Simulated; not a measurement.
Reactions of `N[SiH2][SiH2]N`.

Isolated molecules relaxed with PBE0-D4/def2-TZVP; ΔE leaves out vibrations. CBS: MP2 limit from def2 TZ/QZ plus the TZ coupled-cluster correction, frozen cores. This one scheme is used for every species. DFT in def2-TZVPP. For Ti outer-core shells are correlated without core-valence functions, which leaves a few kJ/mol of doubt a bond. Scalar relativity is left out up to krypton. One conformer a species, not always the lowest.

```tsv
reaction	CCSD(T)/CBS(def2) (kcal/mol)
`N[SiH2][SiH2]N` + `[NH2][Ti]([NH2])([Cl])[Cl]` → `N[SiH2][SiH2]Cl` + `[NH2][Ti]([NH2])([NH2])[Cl]`	?
`N[SiH2][SiH2]N` + `OCO` → `N[SiH2]OCO` + `N[SiH3]`	-27.1
`N[SiH2][SiH2]N` → `NN([SiH3])[SiH3]`	39.2
`N[SiH2][SiH2]N` → `N[SiH3]` + `N[SiH]`	34.7
`N[SiH2][SiH2]N` + `BO` → `BO[SiH2]N` + `N[SiH3]`	?
`N[SiH2][SiH2]N` + silanol → `N[SiH2]O[SiH3]` + `N[SiH3]`	-32.9
`N[SiH2][SiH2]N` + `CB(Cl)Cl` → `C[SiH](N)[SiH2]N` + `ClBCl`	2.2
`N[SiH2][SiH2]N` + `C[S][Zn][NH2]` → `CS[SiH2][SiH2]N` + `[NH2][Zn][NH2]`	10.9
`N[SiH2][SiH2]N` + `N=CCF` → `N=C[SiH2]N` + `N[SiH2]CF`	?
`N[SiH2][SiH2]N` → `N[SiH](N)[SiH3]`	-5.4
```

(1) Fill in the missing values. (An estimate is asked.)

Largest T1 diagnostic: 0.025, for `[NH2][Ti]([NH2])([Cl])[Cl]`.

## Answers

(1) The calculation gave: `N[SiH2][SiH2]N` + `[NH2][Ti]([NH2])([Cl])[Cl]` → `N[SiH2][SiH2]Cl` + `[NH2][Ti]([NH2])([NH2])[Cl]`: +7.0 kcal/mol; `N[SiH2][SiH2]N` + `BO` → `BO[SiH2]N` + `N[SiH3]`: -27.5 kcal/mol; `N[SiH2][SiH2]N` + `N=CCF` → `N=C[SiH2]N` + `N[SiH2]CF`: +0.3 kcal/mol.

Wall times of runs on species here (4 to 15 atoms): PBE0-D4/def2-TZVPP single point (23 runs), 0.6 to 21 s each on 2 to 4 threads, plus one NVIDIA H100 GPU for 2 of the runs; PBE0-D4/def2-TZVP vibrational analysis (18 runs), 13 s to 3.3 min each on 2 to 4 threads. They ran on various AMD EPYC, Arm Neoverse and Intel Xeon processors (where recorded). Some hosts and some GPUs were shared, so the times are rough. The program was a development build.
